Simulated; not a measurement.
Reactions of CH$_{3}$AlO$_{2}$ (`O=[CH][AlH][OH]`).

Program: an electronic-structure code. Geometries: PBE0-D4/def2-TZVP. ΔE: electronic, gas phase. CCSD(T)/CBS is the MP2 limit (def2-TZVPP, def2-QZVPP) plus CCSD(T) − MP2 in def2-TZVPP, frozen cores. This one scheme is used for every species. For Se outer-core shells are correlated without core-valence functions, which leaves a few kJ/mol of doubt a bond. Scalar relativity is left out up to krypton. One conformer a species, not always the lowest.

**Question.** Order these by ΔE at CCSD(T)/CBS, lowest first. (Best estimate.)
A. `O=[CH][AlH][OH]` + CH₃NH₂ → `C[NH][AlH][OH]` + `C=O`
B. `O=[CH][AlH][OH]` + H₂O → `[OH][AlH][OH]` + `C=O`
C. `O=[CH][AlH][OH]` + `[SiH3][SeH]` → `[OH][AlH][SiH2][SeH]` + `C=O`
D. `O=[CH][AlH][OH]` + `COCCO` → `COCCOC=O` + `[OH][AlH2]`
E. `O=[CH][AlH][OH]` + `C=CS` → `C=[C](S)[AlH][OH]` + `C=O`
F. `O=[CH][AlH][OH]` + `C#CS` → `[OH][AlH][C]#CS` + `C=O`

**Answer.** B (-155.9 kJ/mol), A (-109.2 kJ/mol), F (-92.2 kJ/mol), D (-54.1 kJ/mol), E (-36.7 kJ/mol), C (-27.2 kJ/mol).

Largest T1 diagnostic: 0.015, for `O=[CH][AlH][OH]`.

Wall times of runs on species here: PBE0-D4/def2-TZVP vibrational analysis (13 runs), 0.8 s to 2.7 min each. They ran on 2 to 4 threads of various Arm Neoverse and Intel Xeon processors (where recorded). Some shared hosts; development build.
